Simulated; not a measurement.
Mulliken charges of C₂H₅BSi (`B1C=C[SiH2]1`) from ωB97M-V/def2-TZVPP (PBE0-D4/def2-TZVP geometry).

```json
{"atom": "B1", "x (Å)": "-0.746", "y (Å)": "0.877", "z (Å)": "-0.462", "charge (e)": "-0.111"}
{"atom": "C2", "x (Å)": "0.757", "y (Å)": "0.740", "z (Å)": "-0.652", "charge (e)": "-0.069"}
{"atom": "C3", "x (Å)": "0.973", "y (Å)": "-0.185", "z (Å)": "0.328", "charge (e)": "-0.193"}
{"atom": "Si4", "x (Å)": "-0.746", "y (Å)": "-0.944", "z (Å)": "0.361", "charge (e)": "0.125"}
{"atom": "H5", "x (Å)": "-1.409", "y (Å)": "1.869", "z (Å)": "-0.476", "charge (e)": "0.097"}
{"atom": "H6", "x (Å)": "1.523", "y (Å)": "1.349", "z (Å)": "-1.129", "charge (e)": "0.110"}
{"atom": "H7", "x (Å)": "1.906", "y (Å)": "-0.305", "z (Å)": "0.879", "charge (e)": "0.108"}
{"atom": "H8", "x (Å)": "-0.828", "y (Å)": "-2.122", "z (Å)": "-0.541", "charge (e)": "-0.022"}
{"atom": "H9", "x (Å)": "-1.341", "y (Å)": "-1.324", "z (Å)": "1.675", "charge (e)": "-0.046"}
```

By hand: the dipole of these point charges (1 e Å = 4.8032 D).

Σ q r = (0.066, 0.174, -0.062) e Å, of length 0.196 e Å = 0.94 D.

How does the dipole of the full density compare? (Best estimate.)

The program gave: (0.226, 0.024, 0.017) e Å, 1.09 D; the point charges give 0.86 times that, at 66° from its direction.

Point charges leave out the atoms' own dipoles, such as those of lone pairs, and Mulliken's split depends on the basis, so the two needn't agree.

Wall times of runs on this molecule (9 atoms): PBE0-D4/def2-TZVPP single point, 2.2 s; B97M-V/def2-TZVPP single point, 9 s; wB97M-V/def2-TZVPP single point, 10 s; PBE0-D4/def2-TZVP relaxation, 55 s; PBE0-D4/def2-TZVP vibrational analysis, 98 s. They ran on 2 threads of Arm Neoverse V2. The hosts were shared, and the program was a development build.
